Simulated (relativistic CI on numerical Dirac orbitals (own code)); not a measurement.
# Cm5+ (5f5) in a crystal field

Calculated by Dirac-Coulomb-Breit CI, KLI orbitals optimised for each configuration, model QED (radiative potential, 1s self-energy scaled to tabulated hydrogen-like ionisation energies), valence Slater integrals scaled by 0.8, one configuration in a parametric crystal field (own radial code).

Field parameters in Wybourne normalisation. The field is a parameter set, without covalency.

S and J are read from ⟨S²⟩ = S(S + 1) and ⟨J²⟩ = J(J + 1) of each level; they are not fictitious spins.

D3d, B20 = -4190, B40 = -3050, B43 = -3900, B60 = 2350, B63 = 130, B66 = -1620 cm⁻¹, the lowest 16 levels:

| E (cm⁻¹) | Degeneracy | Irrep | S | J |
| --- | --- | --- | --- | --- |
| 0.0 | 2 | Γ4 | 2.12 | 2.54 |
| 1154 | 2 | Γ5+Γ6 | 2.10 | 2.52 |
| 1732 | 2 | Γ4 | 2.14 | 2.52 |
| 5307 | 2 | Γ4 | 2.30 | 3.53 |
| 5786 | 2 | Γ4 | 2.29 | 3.49 |
| 6536 | 2 | Γ5+Γ6 | 2.29 | 3.46 |
| 6882 | 2 | Γ4 | 2.31 | 3.49 |
| 9574 | 2 | Γ5+Γ6 | 2.32 | 4.28 |
| 9801 | 2 | Γ4 | 2.30 | 4.04 |
| 10016 | 2 | Γ5+Γ6 | 2.18 | 3.24 |
| 10033 | 2 | Γ4 | 2.10 | 2.98 |
| 10468 | 2 | Γ4 | 2.20 | 3.66 |
| 10655 | 2 | Γ4 | 2.22 | 3.73 |
| 11068 | 2 | Γ5+Γ6 | 2.18 | 3.08 |
| 11257 | 2 | Γ4 | 2.17 | 2.79 |
| 11399 | 2 | Γ4 | 2.27 | 4.05 |

Principal g values of the ground doublet: 0.15, 0.15, 1.83.

D3h, B20 = 620, B40 = -160, B60 = -3380, B66 = -1080 cm⁻¹, the lowest 10 levels:

| E (cm⁻¹) | Degeneracy | S | J |
| --- | --- | --- | --- |
| 0.0 | 2 | 2.12 | 2.52 |
| 92.8 | 2 | 2.12 | 2.52 |
| 267 | 2 | 2.12 | 2.52 |
| 4973 | 2 | 2.31 | 3.50 |
| 5338 | 2 | 2.31 | 3.51 |
| 5427 | 2 | 2.30 | 3.50 |
| 5587 | 2 | 2.30 | 3.51 |
| 9248 | 2 | 2.21 | 3.73 |
| 9438 | 2 | 2.31 | 4.29 |
| 9450 | 2 | 2.24 | 3.57 |

Principal g values of the ground doublet: 0.77, 1.17, 1.17.

The next free-ion level lies 5189 cm⁻¹ above the lowest; the field splits the ground level into components whose J stays near 5/2 as long as their spread is small against that gap.

Levels of this model without a field, named by their leading LS term (the scale mimics covalency, so terms lie below those of the real free ion): 6H°_5/2 0, 6H°_7/2 5189, 6F°_5/2 9482, 6H°_9/2 9546, 6F°_3/2 9896, 6F°_1/2 10633, 6H°_11/2 12969, 6F°_7/2 14056 cm⁻¹.
